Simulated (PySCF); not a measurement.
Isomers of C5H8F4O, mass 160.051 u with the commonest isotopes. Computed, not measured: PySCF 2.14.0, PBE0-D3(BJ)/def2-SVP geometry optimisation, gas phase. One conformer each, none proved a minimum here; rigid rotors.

Question: Order these by radius of gyration √(Σ m r²/M), smallest first.
A. `[CH3:1][CH:2]([CH3:3])[O:4][C@H:5]([F:6])[C:7]([F:8])([F:9])[F:10]` with C1–C2–O4–C5 -148°, C2–O4–C5–F6 -79°
B. `[CH3:1][C@@H:2]([F:3])[O:4][CH2:5][CH2:6][C:7]([F:8])([F:9])[F:10]` with C1–C2–O4–C5 174°, C2–O4–C5–C6 86°, O4–C5–C6–C7 61°
C. `[F:1][CH2:2][CH2:3][CH2:4][O:5][CH2:6][C:7]([F:8])([F:9])[F:10]` with F1–C2–C3–C4 -59°, C2–C3–C4–O5 -62°, C3–C4–O5–C6 162°, C4–O5–C6–C7 81°
D. `[CH3:1][CH2:2][O:3][C@@H:4]([F:5])[CH2:6][C:7]([F:8])([F:9])[F:10]` with C1–C2–O3–C4 178°, C2–O3–C4–F5 73°, O3–C4–C6–C7 69°

Answer: A (2.216 Å), B (2.246 Å), D (2.301 Å), C (2.545 Å).

Question: Order these by rotational constant A, smallest first.
A. `[CH3:1][CH:2]([CH3:3])[O:4][C@H:5]([F:6])[C:7]([F:8])([F:9])[F:10]` with C1–C2–O4–C5 -148°, C2–O4–C5–F6 -79°
B. `[CH3:1][CH2:2][O:3][C@@H:4]([F:5])[CH2:6][C:7]([F:8])([F:9])[F:10]` with C1–C2–O3–C4 178°, C2–O3–C4–F5 73°, O3–C4–C6–C7 69°
C. `[F:1][CH2:2][CH2:3][CH2:4][O:5][CH2:6][C:7]([F:8])([F:9])[F:10]` with F1–C2–C3–C4 -59°, C2–C3–C4–O5 -62°, C3–C4–O5–C6 162°, C4–O5–C6–C7 81°
D. `[CH3:1][C@@H:2]([F:3])[O:4][CH2:5][CH2:6][C:7]([F:8])([F:9])[F:10]` with C1–C2–O4–C5 174°, C2–O4–C5–C6 86°, O4–C5–C6–C7 61°
E. `[CH3:1][CH2:2][O:3][CH2:4][C@H:5]([F:6])[C:7]([F:8])([F:9])[F:10]` with C1–C2–O3–C4 -72°, C2–O3–C4–C5 -168°, O3–C4–C5–F6 -171°

Answer: B (2003 MHz), A (2335 MHz), E (2425 MHz), D (2547 MHz), C (3131 MHz).

Question: Order these by out-of-plane moment Σ m c² = (Ia + Ib − Ic)/2, largest first.
A. `[CH3:1][C@@H:2]([F:3])[O:4][CH2:5][CH2:6][C:7]([F:8])([F:9])[F:10]` with C1–C2–O4–C5 174°, C2–O4–C5–C6 86°, O4–C5–C6–C7 61°
B. `[F:1][CH2:2][CH2:3][CH2:4][O:5][CH2:6][C:7]([F:8])([F:9])[F:10]` with F1–C2–C3–C4 -59°, C2–C3–C4–O5 -62°, C3–C4–O5–C6 162°, C4–O5–C6–C7 81°
C. `[CH3:1][CH2:2][O:3][CH2:4][C@H:5]([F:6])[C:7]([F:8])([F:9])[F:10]` with C1–C2–O3–C4 -72°, C2–O3–C4–C5 -168°, O3–C4–C5–F6 -171°
D. `[CH3:1][CH2:2][O:3][C@@H:4]([F:5])[CH2:6][C:7]([F:8])([F:9])[F:10]` with C1–C2–O3–C4 178°, C2–O3–C4–F5 73°, O3–C4–C6–C7 69°

Answer: A (87.82 u·Å²), B (67.99 u·Å²), D (56.67 u·Å²), C (54.95 u·Å²).

```
                SMILES  point group  Ia (u·Å²)  Ib (u·Å²)  Ic (u·Å²)      κ  μa (D)  μb (D)  μc (D)
 CCO[C@@H](F)CC(F)(F)F           C1     252.36     651.87     790.89  -0.80    1.45    0.24    0.59
  CCOC[C@H](F)C(F)(F)F           C1     208.43     694.76     793.29  -0.90    2.90    0.40    0.08
 C[C@@H](F)OCCC(F)(F)F           C1     198.40     696.72     719.47  -0.98    2.03    1.80    1.76
        FCCCOCC(F)(F)F           C1     161.43     943.20     968.64  -0.99    1.16    0.33    0.33
CC(C)O[C@H](F)C(F)(F)F           C1     216.42     624.70     730.88  -0.86    2.74    0.38    1.55
```

Timing: 5 timed runs behind this (PBE0-D3(BJ)/def2-SVP geometry optimisation; inputs of 18 atoms) took 4.1 to 6.7 min of wall time each (median 5.8 min), on one thread of Arm Neoverse V1 or Intel Xeon at 2.5 GHz. The hosts were shared, so the times are rough.
